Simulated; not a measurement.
The mean radii <r> (bohr) of the occupied orbitals of an atom or ion are listed with their occupations. All-electron calculation, Dirac Kohn-Sham, relativistic LDA (MacDonald-Vosko exchange, VWN5 correlation), spin-unpolarised, spherical densities, finite nucleus; Fermi nuclear charge, rms radius of each element as measured or else 0.836 A^(1/3) + 0.57 fm. Program: a radial shooting solver on a logarithmic mesh with Libxc functionals.

orbital  occ.      <r>
1s1/2       2  0.01188
2s1/2       2  0.04891
2p1/2       2  0.03900
2p3/2       4  0.05046
3s1/2       2   0.1274
3p1/2       2   0.1188
3p3/2       4   0.1388
3d3/2       4   0.1189
3d5/2       6   0.1246
4s1/2       2   0.2646
4p1/2       2   0.2599
4p3/2       4   0.2926
4d3/2       4   0.2811
4d5/2       6   0.2898
4f5/2       5   0.2631

Name the element and its charge. Open shells, if any, fill j = l - 1/2 first.

Answer. Z = 101, mendelevium, charge +50: Md50+ in [Kr] 4d10 4f5. The 1s radius gives Z: for a bare nucleus <r> = (2 gamma + 1)/(2Z) with gamma = sqrt(1 - (Z/c)^2), 0.01164 bohr for Z = 101, and screening makes it slightly larger (0.01188 here). The occupations add up to 51, and the charge is Z minus that.

Time and hardware: the calculation behind this took 0.1 s of wall time on one thread (processor not recorded).
